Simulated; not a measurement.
Species: C$_{6}$H$_{12}$, net charge 0, singlet state. SMILES: C(/CC)(=C\C)C
Geometry from a B3LYP-D3(BJ)/def2-TZVP optimisation:
```
C
C 1 1.3347
H 2 1.0875 1 116.95
C 2 1.4971 3 114.61 1 179.84
H 4 1.0886 2 113.15 3 179.02
H 4 1.0942 5 107.84 2 122.92
H 4 1.0944 5 107.59 6 114.50
C 1 1.5037 2 124.39 3 -179.70
H 8 1.0874 1 112.96 2 8.36
H 8 1.0934 9 107.60 5 110.37
H 8 1.0942 9 107.95 10 114.67
C 1 1.5094 2 120.32 3 0.51
H 12 1.0921 1 109.15 2 -7.32
H 12 1.0965 13 106.64 1 117.70
C 12 1.5331 13 109.21 14 117.26
H 15 1.0910 12 111.77 13 -175.71
H 15 1.0916 16 107.53 12 -121.74
H 15 1.0919 16 107.88 17 -116.37
```

Quantity: vertical ionisation energy (to the doublet state of charge +1; each state is the SCF solution reached for its spin), in eV. Cores are frozen in MP2, double hybrids, RPA and coupled cluster. Open shells: UHF or UKS. Spin-orbit coupling is left out. Non-relativistic. 

```tsv
level	program	vertical ionisation energy (eV)
HF/aug-cc-pVDZ	unnamed code	7.40
HF/aug-cc-pVTZ	unnamed code	7.40
SVWN5/def2-TZVPD	unnamed code	?
PBE/def2-TZVPD	unnamed code	8.50
r2SCAN/def2-TZVPD	unnamed code	8.44
B3LYP/def2-TZVPD	unnamed code	?
PBE0/def2-TZVPD	unnamed code	8.55
BHLYP/def2-TZVPD	unnamed code	8.44
CAM-B3LYP/def2-TZVPD	unnamed code	8.65
wB97M-V/def2-TZVPD	unnamed code	8.65
wB97X-V/def2-TZVPD	unnamed code	8.65
B2PLYP/def2-TZVPD	unnamed code	?
MP2/aug-cc-pVTZ	unnamed code	9.09
RI-MP2/aug-cc-pVTZ	unnamed code	9.09
SCS-MP2/aug-cc-pVDZ	unnamed code	8.92
SCS-MP2/aug-cc-pVTZ	unnamed code	?
CCSD/aug-cc-pVDZ	unnamed code	8.73
CCSD/aug-cc-pVTZ	unnamed code	8.80
CCSD(T)/aug-cc-pVDZ	unnamed code	?
CCSD(T)/aug-cc-pVTZ	unnamed code	8.92
```

Fill in the missing entries.


- SVWN5/def2-TZVPD, vertical ionisation energy (eV): 8.69
- B3LYP/def2-TZVPD, vertical ionisation energy (eV): 8.59
- B2PLYP/def2-TZVPD, vertical ionisation energy (eV): 8.68
- SCS-MP2/aug-cc-pVTZ, vertical ionisation energy (eV): 9.03
- CCSD(T)/aug-cc-pVDZ, vertical ionisation energy (eV): 8.83
